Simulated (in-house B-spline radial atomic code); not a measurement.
Inner levels of berkelium as electrons are removed. A shift is the extra binding of the orbital against the neutral atom ([Rn] 5f9 7s2). The density at the nucleus is averaged over the nuclear charge. Computed with a B-spline radial code for spherical atoms: Dirac-Hartree-Fock, average of the configuration, finite nuclei.

| ion | configuration | shift of 1s1/2 (eV) | radius of 1s1/2 (bohr) | Σ<r²> (bohr²) | change of density at nucleus (bohr⁻³) |
| --- | --- | --- | --- | --- | --- |
| Bk76+ | [Ar] 3d3 | 6418.99 | 0.0126 | 0.23604 | -66672.3 |
| Bk77+ | [Ar] 3d2 | 6672.39 | 0.0126 | 0.21764 | -62699.6 |
| Bk78+ | [Ar] 3d1 | 6928.31 | 0.0126 | 0.19963 | -58670.2 |
| Bk79+ | [Ne] 3s2 3p6 | 7186.75 | 0.0126 | 0.182 | -54583.8 |
| Bk80+ | [Ne] 3s2 3p5 | 7469.62 | 0.012598 | 0.16107 | -56826.7 |
| Bk81+ | [Ne] 3s2 3p4 | 7754.72 | 0.012597 | 0.14046 | -59137.6 |
| Bk82+ | [Ne] 3s2 3p3 | 8042.06 | 0.012595 | 0.12014 | -61517.8 |
| Bk83+ | [Ne] 3s2 3p2 | 8331.65 | 0.012593 | 0.10013 | -63969.1 |
| Bk84+ | [Ne] 3s2 3p1 | 8623.48 | 0.012592 | 0.080415 | -66492.9 |
| Bk85+ | [Ne] 3s2 | ? | ? | ? | ? |
| Bk86+ | [Ne] 3s1 | 9209.79 | 0.012589 | 0.042433 | -228827 |
| Bk87+ | [He] 2s2 2p6 | 9503.98 | 0.012588 | 0.024104 | -390952 |
| Bk88+ | [He] 2s2 2p5 | 10190.4 | 0.012581 | 0.021025 | -402230 |
| Bk89+ | [He] 2s2 2p4 | ? | ? | ? | ? |
| Bk90+ | [He] 2s2 2p3 | 11580.5 | 0.012567 | 0.015054 | -425879 |
| Bk91+ | [He] 2s2 2p2 | 12284.3 | 0.012559 | 0.012161 | -438267 |
| Bk92+ | [He] 2s2 2p1 | ? | ? | ? | ? |
| Bk93+ | [He] 2s2 | 13709.2 | 0.012544 | 0.0065515 | -464217 |
| Bk94+ | [He] 2s1 | 14386.9 | 0.012543 | 0.0034759 | -1.07469e+06 |
| Bk95+ | 1s2 | 15068.9 | 0.012537 | 0.00044441 | -1.69481e+06 |
| Bk96+ | 1s1 | 17164.4 | 0.012472 | 0.00021982 | -4.90773e+06 |

Q: Fill in the row of Bk85+.

A: shift of 1s1/2 (eV): 8917.56; radius of 1s1/2 (bohr): 0.01259; Σ<r²> (bohr²): 0.06099; change of density at nucleus (bohr⁻³): -69090.4.

Q: Fill in the row of Bk89+.

A: shift of 1s1/2 (eV): 10882.5; radius of 1s1/2 (bohr): 0.012574; Σ<r²> (bohr²): 0.018008; change of density at nucleus (bohr⁻³): -413870.

Q: Fill in the row of Bk92+.

A: shift of 1s1/2 (eV): 12993.8; radius of 1s1/2 (bohr): 0.012552; Σ<r²> (bohr²): 0.0093272; change of density at nucleus (bohr⁻³): -451043.

Time and hardware: 22 timed runs behind this needed 0.11 to 2.5 s of wall time each (median 0.38 s), on one thread (processor not recorded).
